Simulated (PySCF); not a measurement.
H₂BrFSn (SMILES [F][SnH2][Br]), singlet, at a GFN2-xTB geometry (such geometries of metal compounds can be far from the true shape) (all electrons, no relativity), with bond 2-1 at 1.8 times its length.

Here is a job for PySCF.
```python
from pyscf import gto, scf, mcscf
import numpy

mol = gto.Mole()
mol.atom = '''
    Sn   -0.805091   -0.276338    0.045329
    F    -2.104315    2.784813   -1.027665
    Br    1.621135    0.080637    0.064220
    H    -1.294359   -1.363926   -1.161285
    H    -1.448863   -0.460163    1.604147
'''
mol.basis = 'sto-3g'
mol.charge = 0
mol.spin = 0
mol.verbose = 4
mol.build()

mf = scf.RHF(mol)
mf.kernel()
mc = mcscf.CASCI(mf, 2, 2)
mc.fix_spin_(ss=0.0)
mc.kernel()
occ = numpy.linalg.eigvalsh(mc.fcisolver.make_rdm1(mc.ci, mc.ncas, mc.nelecas))[::-1]
ss = mc.fcisolver.spin_square(mc.ci, mc.ncas, mc.nelecas)[0]
print('natural occupations', occ.round(4), ' <S^2>', round(ss, 4))
```

Task: Give the natural occupations of the active orbitals at the level CASCI(2,2)/STO-3G in PySCF.

Result: 1.17, 0.83

Task: Estimate the nuclear repulsion energy that CASCI(2,2)/STO-3G returns for this input.

Result: 525.2719 Eh

Task: What SCF-reference HOMO-LUMO gap does CASCI(2,2)/STO-3G give?

Result: 6.03 eV

Task: What SCF-reference dipole moment does CASCI(2,2)/STO-3G give?

Result: 3.64 D

Task: Predict the SCF-reference Mulliken (on the basis functions themselves) charges in atom order from CASCI(2,2)/STO-3G.

Result: Sn1 0.76, F2 -0.23, Br3 -0.25, H4 -0.14, H5 -0.14
